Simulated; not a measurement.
Kinetic energies: the exact non-interacting value of the Kohn-Sham orbitals and orbital-free approximations, in hartree. Species: Li2+ 1s1; No [Rn] 5f14 7s2; Ba [Xe] 6s2; Fr86+ 1s1; Ir4+ [Xe] 4f14 5d5. All-electron calculation, non-relativistic Kohn-Sham, r2SCAN, spin-polarised, spherical densities, point nucleus; meta-GGA in the generalised Kohn-Sham scheme. Program: a radial shooting solver on a logarithmic mesh with Libxc functionals. Every spin shell is full or empty, so the densities are truly spherical. Functionals are evaluated on that one density, not self-consistently.

functional         Li2+       No       Ba    Fr86+     Ir4+
exact           4.50016  32789.1  7883.62  3784.50  16802.8
Thomas-Fermi     4.1249    31395   7478.0   3473.7    16015
von Weizsacker   4.5002    10696   3159.0   3784.5   6033.5
LC94             4.6022    32804   7887.2   3874.5    16804
APBEK            4.5952    32809   7890.9   3868.4    16809
revAPBEK         4.6354    32849   7904.1   3902.2    16832
Perdew 92        4.6259    32586   7829.7   3895.0    16686
Thakkar          4.6110    32517   7833.8   3881.7    16672
Pearson          4.3962    32542   7812.1   3701.1    16658
LKT              7.3181    37558   9331.3   6161.7    19518
PG1              6.9885    36498   9018.4   5885.4    18920
DePristo-Kress   4.6323    32727   7873.3   3902.2    16768
Ernzerhof        4.8014    32644   7849.4   4044.9    16721

Time and hardware: 5 timed runs behind this took 0.07 to 0.51 s of wall time each (median 0.35 s), on one thread (processor not recorded).
